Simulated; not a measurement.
Reactions of CH8OSSi2 (`CO[SiH2]S[SiH3]`).

Gas-phase electronic energies from the program, PBE0-D4/def2-TZVP geometries. CCSD(T)/CBS adds triple-zeta CCSD(T) − MP2 to the extrapolated MP2 energy (def2 sets, frozen cores). This one scheme is used for every species. DFT in def2-TZVPP. def2 core potentials past Kr. For Ga, In, Se outer-core shells are correlated without core-valence functions, which leaves a few kJ/mol of doubt a bond. Scalar relativity is left out up to krypton. One conformer a species, not always the lowest. Close contacts that the SMILES don't draw, and that count in the energies: S···Al 2.54 Å in `[AlH2][O]CS`; S···Al 2.50 Å in `[AlH2][O]CS[SiH3]`.

```tsv
reaction	B2PLYP (kcal/mol)	ωB97M-V (kcal/mol)	PBE0-D4 (kcal/mol)	CCSD(T)/CBS(def2) (kcal/mol)
`CO[SiH2]S[SiH3]` + `CCB(O)O` → `CCB(O)OC` + `O[SiH2]S[SiH3]`	0.0	0.3	0.5	0.2
`CO[SiH2]S[SiH3]` + `C[SeH]` → `C[Se][SiH3]` + `CO[SiH2]S`	1.5	2.5	2.3	1.9
`CO[SiH2]S[SiH3]` + `[AlH2][O]CS` → `[AlH2][O]CS[SiH3]` + `CO[SiH2]S`	3.0	3.1	3.1	2.9
`CO[SiH2]S[SiH3]` + `O[SiH](O)F` → `CO[SiH2]O[SiH](O)F` + `[SiH3]S`	-14.6	-13.3	-10.8	-13.4
`CO[SiH2]S[SiH3]` + `[SiH3][GaH2]` → `[SiH3][SiH2][GaH2]` + `CO[SiH2]S`	13.2	14.6	12.0	13.7
`CO[SiH2]S[SiH3]` + `[OH][In]([Cl])[Cl]` → `[SiH3][O][In]([Cl])[Cl]` + `CO[SiH2]S`	-8.5	-6.7	-4.0	-7.3
`CO[SiH2]S[SiH3]` + `[NH2][Ga]([NH2])[OH]` → `C[O][Ga]([NH2])[NH2]` + `O[SiH2]S[SiH3]`	1.3	1.6	1.4	1.8
`CO[SiH2]S[SiH3]` + CH₃OH → `CO[SiH2]OC` + `[SiH3]S`	-10.6	-8.9	-6.2	-8.5
`CO[SiH2]S[SiH3]` + `F[SiH](F)S` → `CO[SiH2]S[SiH](F)F` + `[SiH3]S`	0.7	0.3	0.8	0.8
`CO[SiH2]S[SiH3]` + H₂O → `O[SiH2]S[SiH3]` + CH₃OH	-0.2	0.5	0.6	1.3
```

Largest T1 diagnostic: 0.014, for `[OH][In]([Cl])[Cl]`.

Wall times of runs on species here (3 to 15 atoms): PBE0-D4/def2-TZVPP single point (23 runs), 0.2 to 12 s each on 2 to 4 threads, plus one NVIDIA H100 GPU for 3 of the runs; PBE0-D4/def2-TZVP vibrational analysis (18 runs), 0.8 s to 8.5 min each on 2 to 4 threads, plus one NVIDIA H100 GPU for one of the runs. They ran on various AMD EPYC, Arm Neoverse and Intel Xeon processors (where recorded). Some hosts and some GPUs were shared, and the program was a development build.
